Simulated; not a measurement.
Species: the platinum ion Pt3+. Configuration: [Xe] 4f14 5d6 6p1 (not the ground configuration). Calculated with a radial shooting solver on a logarithmic mesh with Libxc functionals: scalar-relativistic Kohn-Sham, BLYP, spin-polarised, spherical densities, point nucleus; open shells are filled with parallel spins first (spin-orbit coupling, left out, can overturn this in heavy ions).

Normalised radial functions P(r) = r R(r), r in bohr:

```
   r/bohr * 4f up, o 5p up, + 5p down (the largest magnitude, 1.42, reaches the edge; | marks zero, & curves that meet)
 0.001584                             &
 0.002147                             &
  0.00291                             &
 0.003944                             &
 0.005345                             *&
 0.007187                             *&
  0.00974                             * &
   0.0132                             * o+
  0.01789                             *   &
  0.02425                             *    &
  0.03286                             *    o+
  0.04418                             *    &
  0.05987                             |* &
  0.08115                           & |  *
     0.11                       &     |    *
    0.149                     +o      |         *
   0.2004                           & |                *
   0.2716                             |       &               *
   0.3681                             |          &               *
   0.4988                             | &                      *
    0.676                &            |                  *
   0.9089        &                    |          *
    1.232           &                 |    *
    1.669                   &         | *
    2.263                          &  *
    3.066                            &*
    4.123                             &
    5.587                             &
    7.572                             &
```

4f up: eigenvalue -111.11 eV, 0 radial nodes, <r> = 0.516 bohr, 90 % of the charge inside 0.834 bohr. 5p up: eigenvalue -96.812 eV, 3 radial nodes at r = 0.0739, 0.214, 0.526 bohr, <r> = 1.09 bohr, 90 % of the charge inside 1.57 bohr. 5p down: eigenvalue -94.086 eV, 3 radial nodes at r = 0.0739, 0.214, 0.525 bohr, <r> = 1.08 bohr, 90 % of the charge inside 1.57 bohr.

Timing: the calculation behind this took 0.35 s of wall time on one thread (processor not recorded).
